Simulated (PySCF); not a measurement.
Structure with atom numbers: `[BH3-:1][N+:2]#[C:3][CH2:4][C:5]([F:6])([F:7])[F:8]`. Each H is labelled by its parent atom.

A single conformation, fast rotation and ring inversion assumed for equivalent nuclei, no relativistic terms, gas phase. PBE0-D3(BJ)/def2-SVP structure; shielding tensors at PBE0/pcSseg-1 (GIAO); PySCF.

Chemical shifts δ = σref − σ; $^{13}$C (184.41 ppm) and $^{1}$H (31.27 ppm) against TMS; $^{11}$B (100.73 ppm) against BF3·OEt2; $^{15}$N (265.67 ppm) vs NH3; CFCl3 for $^{19}$F (177.25 ppm), all at this level.

| atoms | nucleus | count | δ (ppm) |
| --- | --- | --- | --- |
| F6/F7/F8 | $^{19}$F | 3 | ? |
| C5 | $^{13}$C | 1 | 126.4 |
| C4 | $^{13}$C | 1 | 26.7 |
| C3 | $^{13}$C | 1 | ? |
| H(C4) | $^{1}$H | 2 | 3.06 |
| N2 | $^{15}$N | 1 | 249.3 |
| B1 | $^{11}$B | 1 | -36.7 |
| H(B1) | $^{1}$H | 3 | 2.25 |

Complete the table.

Results:


- C3: 108.5 ppm, nitrilium-type carbon
- F6/F7/F8: -74.7 ppm, fluorine of a CF3 group

Hydrogens on boron are broadened and split by $^{11}$B (spin 3/2, 80 %) and 10B (spin 3). Shifts are as computed. Against solution values, carbons near 30 ppm lie about +2 ppm off and those near 130 ppm about +5 ppm. Of 1313 compounds with measured shifts, 239 miss one by over three times the rms of a fit or turn the order of signals round; such compounds aren't used in these exercises. Unscaled 19F shifts against computed CFCl3 carry errors that often reach 10 to 50 ppm. Experimental scales use liquid or dissolved standards, which lie at an offset from isolated NH3 (liquid NH3: subtract about 20 ppm). Unscaled 15N shifts of sp2 nitrogen come out 20 to 40 ppm too high even then.

The PBE0/pcSseg-1 NMR shielding run behind this (13 atoms in its input) took 25 s of wall time on one thread of Arm Neoverse N1, with a peak memory of 0.94 GiB. The host was shared with other jobs, which can slow a run.
